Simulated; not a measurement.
The tennessine ion Ts13+, configuration [Rn] 5f14 6d(3/2: 3, 5/2: 1) (not the ground configuration).

All-electron calculation, Dirac Kohn-Sham, relativistic LDA (MacDonald-Vosko exchange, VWN5 correlation), spin-unpolarised, spherical densities, finite nucleus; Fermi nuclear charge, rms radius 6.13 fm (estimated from 0.836 A^(1/3) + 0.57 fm). Program: a radial shooting solver on a logarithmic mesh with Libxc functionals.

Energy parts (eV):
| part | energy |
|---|---|
| total | -1449563.23 |
| kinetic | 2171677.21 |
| electron-nucleus | -4091941.12 |
| Hartree | 485702.27 |
| exchange-correlation | -15001.59 |

Orbitals (lengths in bohr, moments of r in powers of bohr; <r^-3> diverges for s and p1/2; r(max) is where P^2 peaks; r(90%) holds 90 % of the orbital's charge):
| orbital | occ. | eigenvalue (eV) | <r^2> | <r^-3> | r(max) | r(90%) | small-component weight |
|---|---|---|---|---|---|---|---|
| 1s1/2 | 2 | -214340.4 | 0.0001214 | - | 0.004681 | 0.0174 | 2.29e-01 |
| 2s1/2 | 2 | -44724.21 | 0.001706 | - | 0.03187 | 0.0604 | 5.72e-02 |
| 2p1/2 | 2 | -43780.93 | 0.001069 | - | 0.02001 | 0.0503 | 5.82e-02 |
| 2p3/2 | 4 | -30058.15 | 0.002213 | 86860 | 0.03294 | 0.0694 | 4.24e-02 |
| 3s1/2 | 2 | -12284.95 | 0.01140 | - | 0.09252 | 0.148 | 2.02e-02 |
| 3p1/2 | 2 | -11789.21 | 0.009826 | - | 0.08349 | 0.140 | 2.04e-02 |
| 3p3/2 | 4 | -8437.502 | 0.01578 | 24160 | 0.1084 | 0.175 | 1.56e-02 |
| 3d3/2 | 4 | -7631.155 | 0.01147 | 4407 | 0.08146 | 0.154 | 1.56e-02 |
| 3d5/2 | 6 | -7088.609 | 0.01295 | 2817 | 0.08739 | 0.163 | 1.46e-02 |
| 4s1/2 | 2 | -3745.720 | 0.05116 | - | 0.2052 | 0.305 | 7.98e-03 |
| 4p1/2 | 2 | -3493.281 | 0.04912 | - | 0.1988 | 0.302 | 7.95e-03 |
| 4p3/2 | 4 | -2522.165 | 0.07275 | 7239 | 0.2440 | 0.365 | 6.10e-03 |
| 4d3/2 | 4 | -2123.829 | 0.06833 | 1304 | 0.2297 | 0.359 | 5.88e-03 |
| 4d5/2 | 6 | -1974.069 | 0.07485 | 800.7 | 0.2409 | 0.375 | 5.52e-03 |
| 4f5/2 | 6 | -1450.090 | 0.06294 | 221.8 | 0.1952 | 0.355 | 5.17e-03 |
| 4f7/2 | 8 | -1405.142 | 0.06576 | 198.9 | 0.1999 | 0.362 | 5.02e-03 |
| 5s1/2 | 2 | -1173.580 | 0.1939 | - | 0.4059 | 0.585 | 3.13e-03 |
| 5p1/2 | 2 | -1056.344 | 0.1987 | - | 0.4074 | 0.596 | 3.03e-03 |
| 5p3/2 | 4 | -766.7303 | 0.2889 | 2156 | 0.4903 | 0.717 | 2.27e-03 |
| 5d3/2 | 4 | -594.3499 | 0.3176 | 357.6 | 0.5022 | 0.761 | 2.03e-03 |
| 5d5/2 | 6 | -554.3233 | 0.3473 | 215.0 | 0.5245 | 0.795 | 1.88e-03 |
| 6s1/2 | 2 | -401.5121 | 0.7378 | - | 0.7848 | 1.14 | 1.04e-03 |
| 6p1/2 | 2 | -355.0526 | 0.8066 | - | 0.8129 | 1.19 | 9.56e-04 |
| 5f5/2 | 6 | -346.2424 | 0.4312 | 47.59 | 0.5496 | 0.909 | 1.48e-03 |
| 5f7/2 | 8 | -336.8737 | 0.4500 | 42.10 | 0.5609 | 0.928 | 1.42e-03 |
| 6p3/2 | 4 | -281.5931 | 1.167 | 543.6 | 0.9819 | 1.43 | 6.93e-04 |
| 6d3/2 | 3 | -220.4499 | 1.472 | 78.95 | 1.087 | 1.62 | 5.55e-04 |
| 6d5/2 | 1 | -211.6244 | 1.591 | 47.89 | 1.134 | 1.68 | 5.20e-04 |

The highest occupied level is 6d5/2 at -211.62 eV. The electron density at the nucleus is 5.411e+07 e/bohr^3.

The run behind this took 0.26 s of wall time on one thread (processor not recorded).
